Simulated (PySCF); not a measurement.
PySCF input (HF/def2-TZVPD):

```python
from pyscf import gto, scf, dft

mol = gto.M(
    atom='''
    C    -2.35417190    0.07608942   -0.07374204
    C    -1.13845496    0.18525793    0.47864528
    C     0.10161686   -0.69758492    0.18502119
    C     1.30038884    0.05204366   -0.18558989
    N     2.22369139    0.68716770   -0.46635726
    H    -2.33933676   -0.74094104   -0.83540601
    H    -0.91162219    0.93051683    1.25082103
    H    -0.14448421   -1.38124696   -0.63127198
    H     0.37333025   -1.31333932    1.05435056
    ''',
    basis='def2-tzvpd',
    charge=-1,
    spin=0,
    verbose=4,
)

mf = scf.RHF(mol).density_fit(auxbasis='def2-universal-jkfit')
mf.conv_tol = 1e-9
mf.max_cycle = 100
mf.max_memory = 1500
mf.kernel()
if not mf.converged:
    mf = mf.newton()
    mf.kernel(mf.make_rdm1())
mf.analyze()
```

Output:

```
PySCF version 2.14.0

[INPUT] verbose = 4
[INPUT] num. atoms = 9
[INPUT] num. electrons = 36
[INPUT] charge = -1
[INPUT] spin (= nelec alpha-beta = 2S) = 0
[INPUT] symmetry False subgroup None
[INPUT] Mole.unit = angstrom
[INPUT] Symbol           X                Y                Z      unit          X                Y                Z       unit  Magmom
[INPUT]  1 C     -2.354171900000   0.076089420000  -0.073742040000 AA   -4.448740141147   0.143788164777  -0.139352259467 Bohr   0.0
[INPUT]  2 C     -1.138454960000   0.185257930000   0.478645280000 AA   -2.151368079553   0.350086750104   0.904508490016 Bohr   0.0
[INPUT]  3 C      0.101616860000  -0.697584920000   0.185021190000 AA    0.192028035038  -1.318244447427   0.349639376341 Bohr   0.0
[INPUT]  4 C      1.300388840000   0.052043660000  -0.185589890000 AA    2.457378763041   0.098348263920  -0.350714063588 Bohr   0.0
[INPUT]  5 N      2.223691390000   0.687167700000  -0.466357260000 AA    4.202167712653   1.298558754647  -0.881287497603 Bohr   0.0
[INPUT]  6 H     -2.339336760000  -0.740941040000  -0.835406010000 AA   -4.420705789527  -1.400175640050  -1.578688561716 Bohr   0.0
[INPUT]  7 H     -0.911622190000   0.930516830000   1.250821030000 AA   -1.722716268176   1.758421962998   2.363709177546 Bohr   0.0
[INPUT]  8 H     -0.144484210000  -1.381246960000  -0.631271980000 AA   -0.273035586224  -2.610178464788  -1.192931152312 Bohr   0.0
[INPUT]  9 H      0.373330250000  -1.313339320000   1.054350560000 AA    0.705491926515  -2.481851623423   1.992433797682 Bohr   0.0

nuclear repulsion = 131.219735826461
number of shells = 85
number of NR pGTOs = 304
number of NR cGTOs = 221
basis = def2-tzvpd
ecp = {}

******** <class 'pyscf.df.df_jk.DFRHF'> ********
method = DFRHF
initial guess = minao
damping factor = 0
level_shift factor = 0
DIIS = <class 'pyscf.scf.diis.CDIIS'>
diis_start_cycle = 1
diis_space = 8
diis_damp = 0
SCF conv_tol = 1e-09
SCF conv_tol_grad = None
SCF max_cycles = 100
direct_scf = False
Set gradient conv threshold to 3.16228e-05
Initial guess from minao.
******** <class 'pyscf.df.df.DF'> ********
auxbasis = def2-universal-jkfit
init E= -208.864995675654
  HOMO = -0.184732190321107  LUMO = 0.0530930614208834  gap/eV = 6.47155
cycle= 1 E= -208.106625406724  delta_E= 0.758  |g|= 0.613  |ddm|=  2.6
  HOMO = -0.0284467410746103  LUMO = 0.170912430290585  gap/eV = 5.42484
cycle= 2 E= -208.169567207246  delta_E= -0.0629  |g|= 0.507  |ddm|= 2.35
  HOMO = -0.0880172342769256  LUMO = 0.186714389718929  gap/eV = 7.47583
cycle= 3 E= -208.226820897505  delta_E= -0.0573  |g|= 0.0812  |ddm|= 0.882
  HOMO = -0.110533679798046  LUMO = 0.188174612714306  gap/eV = 8.12827
cycle= 4 E= -208.229838726151  delta_E= -0.00302  |g|= 0.036  |ddm|= 0.283
  HOMO = -0.10260375343276  LUMO = 0.187507829319074  gap/eV = 7.89434
cycle= 5 E= -208.230339450756  delta_E= -0.000501  |g|= 0.00997  |ddm|= 0.135
  HOMO = -0.104272834243218  LUMO = 0.187244486284577  gap/eV = 7.93259
cycle= 6 E= -208.230420160355  delta_E= -8.07e-05  |g|= 0.00367  |ddm|= 0.0704
  HOMO = -0.104694668886175  LUMO = 0.187372222373156  gap/eV = 7.94754
cycle= 7 E= -208.23043199713  delta_E= -1.18e-05  |g|= 0.0018  |ddm|= 0.0344
  HOMO = -0.104953547097033  LUMO = 0.187435516666071  gap/eV = 7.95631
[...]
cycle= 12 E= -208.230434256531  delta_E= -4.56e-10  |g|= 7.78e-06  |ddm|= 0.000285
  HOMO = -0.105074035022369  LUMO = 0.187452347737242  gap/eV = 7.96005
Extra cycle  E= -208.230434256584  delta_E= -5.24e-11  |g|= 5.03e-06  |ddm|= 2.52e-05
converged SCF energy = -208.230434256584
**** SCF Summaries ****
Total Energy =                        -208.230434256583663
Nuclear Repulsion Energy =             131.219735826461346
One-electron Energy =                 -547.009949631435916
Two-electron Energy =                  207.559779548390878
Two-electron Coulomb Energy =          236.405387560455637
DFT Exchange-Correlation Energy =      -28.845608012064758
HOMO-LUMO gap [eV] =                     7.960048322306053
**** MO energy ****
MO #1   energy= -15.4208250796891  occ= 2
MO #2   energy= -11.13162601072    occ= 2
MO #3   energy= -11.1107605094842  occ= 2
MO #4   energy= -11.0242139106442  occ= 2
MO #5   energy= -10.9826100354691  occ= 2
MO #6   energy= -1.07574025055481  occ= 2
MO #7   energy= -0.898353066251865 occ= 2
MO #8   energy= -0.762767140111805 occ= 2
MO #9   energy= -0.54757670974361  occ= 2
MO #10  energy= -0.526253998413341 occ= 2
MO #11  energy= -0.460306904393143 occ= 2
MO #12  energy= -0.415230816236851 occ= 2
MO #13  energy= -0.397738067472746 occ= 2
MO #14  energy= -0.319271953719142 occ= 2
MO #15  energy= -0.314848000129732 occ= 2
MO #16  energy= -0.303398834388697 occ= 2
MO #17  energy= -0.148598451343368 occ= 2
MO #18  energy= -0.105074035022369 occ= 2
MO #19  energy= 0.187452347737242  occ= 0
MO #20  energy= 0.222267741336111  occ= 0
MO #21  energy= 0.232622727916929  occ= 0
MO #22  energy= 0.242156349955491  occ= 0
MO #23  energy= 0.280133353790453  occ= 0
MO #24  energy= 0.290137084493803  occ= 0
MO #25  energy= 0.308562862961949  occ= 0
MO #26  energy= 0.31750551603017   occ= 0
MO #27  energy= 0.327531394260246  occ= 0
MO #28  energy= 0.337797323998449  occ= 0
MO #29  energy= 0.346084364548877  occ= 0
MO #30  energy= 0.360333765081397  occ= 0
MO #31  energy= 0.366114798178244  occ= 0
MO #32  energy= 0.373701397176317  occ= 0
MO #33  energy= 0.375270168520572  occ= 0
MO #34  energy= 0.399976783733759  occ= 0
MO #35  energy= 0.415617496104135  occ= 0
MO #36  energy= 0.416846685698632  occ= 0
MO #37  energy= 0.439665862767205  occ= 0
MO #38  energy= 0.454420166984305  occ= 0
MO #39  energy= 0.464464557630652  occ= 0
MO #40  energy= 0.471710915236646  occ= 0
MO #41  energy= 0.477120480849964  occ= 0
MO #42  energy= 0.49078120410443   occ= 0
MO #43  energy= 0.497723018120987  occ= 0
MO #44  energy= 0.511913525520896  occ= 0
MO #45  energy= 0.518239149249675  occ= 0
MO #46  energy= 0.52313909391077   occ= 0
MO #47  energy= 0.537638497016829  occ= 0
MO #48  energy= 0.544157013061278  occ= 0
MO #49  energy= 0.562903281496332  occ= 0
MO #50  energy= 0.564479820458124  occ= 0
MO #51  energy= 0.580867622214579  occ= 0
MO #52  energy= 0.58945089689738   occ= 0
MO #53  energy= 0.599515020007333  occ= 0
MO #54  energy= 0.616064286053432  occ= 0
MO #55  energy= 0.624923794784015  occ= 0
MO #56  energy= 0.627026343237385  occ= 0
MO #57  energy= 0.644038668633844  occ= 0
MO #58  energy= 0.661063382228616  occ= 0
MO #59  energy= 0.663806214830508  occ= 0
MO #60  energy= 0.675298299824235  occ= 0
MO #61  energy= 0.685273772838533  occ= 0
MO #62  energy= 0.700944300418096  occ= 0
MO #63  energy= 0.707801547513414  occ= 0
MO #64  energy= 0.725824643535931  occ= 0
MO #65  energy= 0.738138638305731  occ= 0
MO #66  energy= 0.750560387711149  occ= 0
MO #67  energy= 0.763475760964319  occ= 0
MO #68  energy= 0.771670825700234  occ= 0
MO #69  energy= 0.786352012914073  occ= 0
MO #70  energy= 0.800935299595371  occ= 0
MO #71  energy= 0.803520427803153  occ= 0
MO #72  energy= 0.817389992162655  occ= 0
MO #73  energy= 0.830248320996464  occ= 0
MO #74  energy= 0.834972932559474  occ= 0
MO #75  energy= 0.864889452007839  occ= 0
MO #76  energy= 0.867470379193971  occ= 0
MO #77  energy= 0.90301826847898   occ= 0
MO #78  energy= 0.926789337480537  occ= 0
MO #79  energy= 0.935259759102081  occ= 0
MO #80  energy= 0.952062332614396  occ= 0
MO #81  energy= 0.959370555018884  occ= 0
MO #82  energy= 0.974699472986352  occ= 0
MO #83  energy= 0.976658614260635  occ= 0
MO #84  energy= 0.988479583534824  occ= 0
MO #85  energy= 0.996720431495885  occ= 0
MO #86  energy= 1.01184342717051   occ= 0
MO #87  energy= 1.04095356289727   occ= 0
MO #88  energy= 1.05434516210009   occ= 0
MO #89  energy= 1.06625664756706   occ= 0
MO #90  energy= 1.10053053674976   occ= 0
MO #91  energy= 1.12510655252272   occ= 0
MO #92  energy= 1.16249543872533   occ= 0
MO #93  energy= 1.16913147630587   occ= 0
MO #94  energy= 1.21055816088984   occ= 0
MO #95  energy= 1.23494193923343   occ= 0
MO #96  energy= 1.24526603170491   occ= 0
MO #97  energy= 1.25553714661591   occ= 0
MO #98  energy= 1.30042436821548   occ= 0
MO #99  energy= 1.33110355076543   occ= 0
MO #100 energy= 1.3461952778527    occ= 0
MO #101 energy= 1.40345780550945   occ= 0
MO #102 energy= 1.45531787009193   occ= 0
MO #103 energy= 1.47656734478902   occ= 0
MO #104 energy= 1.52074493336289   occ= 0
MO #105 energy= 1.5387145737953    occ= 0
MO #106 energy= 1.61570221718317   occ= 0
MO #107 energy= 1.63415273305282   occ= 0
[...]
```
